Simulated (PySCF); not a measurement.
PySCF was given this input:
```python
from pyscf import gto, scf, dft

mol = gto.Mole()
mol.atom = '''
    F    -0.043186    1.608710   -0.072319
    C    -0.016352    0.319644    0.304944
    Cl    1.478011   -0.441349    0.000952
    Cl   -1.449376   -0.523137   -0.070293
'''
mol.basis = '6-31g'
mol.charge = 0
mol.spin = 1
mol.verbose = 4
mol.build()

mf = dft.UKS(mol)
mf.xc = 'pbe'
mf.kernel()
```

Task: Estimate the dipole moment that PBE/6-31G (PySCF) returns for this input.

Result: 0.48 D

Task: What is the computed HOMO energy (PBE/6-31G)?

Result: -5.21 eV

Task: Give the nuclear repulsion energy at the level PBE/6-31G.

Result: 200.2236 Eh

Task: What <S^2> does PBE/6-31G give?

Result: 0.751

Task: What total energy does PBE/6-31G give?

Result: -1057.6375 Eh

These values belong to the state on which the SCF converged, which isn't shown to be the lowest.
